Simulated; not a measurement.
Bonds to the group Y in football cage [(HSn)11(YSn)O14(OH)6]2+, five-coordinate site. Gas-phase values, no solvent. Each species was relaxed from one start; no search for lower structures was made at this level. In the def2 sets, heavy atoms carry core potentials. Strings in code marks are SMILES.

The HOMO from two functionals at the same geometries (PBE-D3(BJ)/def2-SVP), both: PBE-D3(BJ)/def2-SVP and PBE0-D3(BJ)/def2-SVP.

| species | PBE0-D3(BJ)/def2-SVP (eV) |
|---|---|
| Y = ethyl (football cage [(HSn)11(ethylSn)O14(OH)6]2+, five-coordinate site) | -13.15 |
| Y = phenyl (football cage [(HSn)11(phenylSn)O14(OH)6]2+, five-coordinate site) | -11.78 |
| Y = but-3-enyl (football cage [(HSn)11(but-3-enylSn)O14(OH)6]2+, five-coordinate site) | -11.38 |
| Y = methyl (football cage [(HSn)11(methylSn)O14(OH)6]2+, five-coordinate site) | -13.42 |

Question: What does PBE-D3(BJ)/def2-SVP give for each?

Answer: 
- Y = ethyl (football cage [(HSn)11(ethylSn)O14(OH)6]2+, five-coordinate site): -11.87
- Y = phenyl (football cage [(HSn)11(phenylSn)O14(OH)6]2+, five-coordinate site): -10.81
- Y = but-3-enyl (football cage [(HSn)11(but-3-enylSn)O14(OH)6]2+, five-coordinate site): -10.31
- Y = methyl (football cage [(HSn)11(methylSn)O14(OH)6]2+, five-coordinate site): -12.04
Over these rows, drawn at random from the members with no instability flagged (it was tested for open shells, ions and some series alone), PBE minus PBE0-D3(BJ): mean +1.17 eV, from +0.98 eV to +1.37 eV.
